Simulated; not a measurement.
Reactions of CH8O2Si2 (`C[SiH2][SiH](O)O`).

Isolated molecules relaxed with PBE0-D4/def2-TZVP; ΔE leaves out vibrations. CBS: MP2 limit from def2 TZ/QZ plus the TZ coupled-cluster correction, frozen cores. This one scheme is used for every species, atoms too. For atomizations the MP2-based limit and the directly extrapolated one differ by several kJ/mol either way, and by 10 to 25 for some Ge, Se and Sn compounds, so smaller differences from it don't rank the levels. Functionals use def2-TZVPP. B3LYP here is the variant with VWN-RPA as its local correlation; programs differ in this. No spin–orbit coupling; open shells (•) take unrestricted orbitals. Spin–orbit coupling would lower the free atoms: a little for C, O, Si. One conformer a species, not always the lowest.

```tsv
reaction	CCSD(T)/CBS(def2) (kJ/mol)
`C[SiH2][SiH](O)O` + `[OH][Al]([OH])[SH]` → `C[O][Al]([OH])[SH]` + `O[SiH](O)[SiH3]`	?
`C[SiH2][SiH](O)O` + `SS` → `C[SiH2]SS` + `O[SiH2]O`	?
`C[SiH2][SiH](O)O` → C• + 8 H• + 2 O• + 2 Si•	?
`C[SiH2][SiH](O)O` → `C[SiH3]` + `O[Si]O`	117
`C[SiH2][SiH](O)O` + H₂ → `C[SiH2][SiH2]O` + H₂O	88
`C[SiH2][SiH](O)O` + `C=C` → `C=C[SiH2][SiH](O)O` + CH₄	-9
`C[SiH2][SiH](O)O` + `BN[SiH](C)C` → `BN([SiH2]C)[SiH](C)C` + `O[SiH2]O`	-65
`C[SiH2][SiH](O)O` + H₂O → `O[SiH2][SiH](O)O` + CH₄	-87
`C[SiH2][SiH](O)O` → `O[SiH2]C[SiH2]O`	-16
`C[SiH2][SiH](O)O` → `O[SiH2]C(O)[SiH3]`	217
```

**Question.** Fill in the missing values. (Estimate.)

**Answer.** The calculation gave: `C[SiH2][SiH](O)O` + `[OH][Al]([OH])[SH]` → `C[O][Al]([OH])[SH]` + `O[SiH](O)[SiH3]`: +101.5 kJ/mol; `C[SiH2][SiH](O)O` + `SS` → `C[SiH2]SS` + `O[SiH2]O`: -79.2 kJ/mol; `C[SiH2][SiH](O)O` → C• + 8 H• + 2 O• + 2 Si•: +4695.0 kJ/mol.

Largest T1 diagnostic: 0.015, for `O[Si]O`.

Wall times of runs on species here (2 to 21 atoms): PBE0-D4/def2-TZVPP single point (20 runs), 0.05 to 12 s each on 2 to 4 threads, plus one NVIDIA H100 GPU for 3 of the runs; PBE0-D4/def2-TZVP vibrational analysis (14 runs), 0.15 s to 3.6 min each on 2 to 4 threads, plus one NVIDIA H100 GPU for one of the runs. They ran on various AMD EPYC and Arm Neoverse processors (where recorded). Some hosts and some GPUs were shared, so the times are rough. The program was a development build.
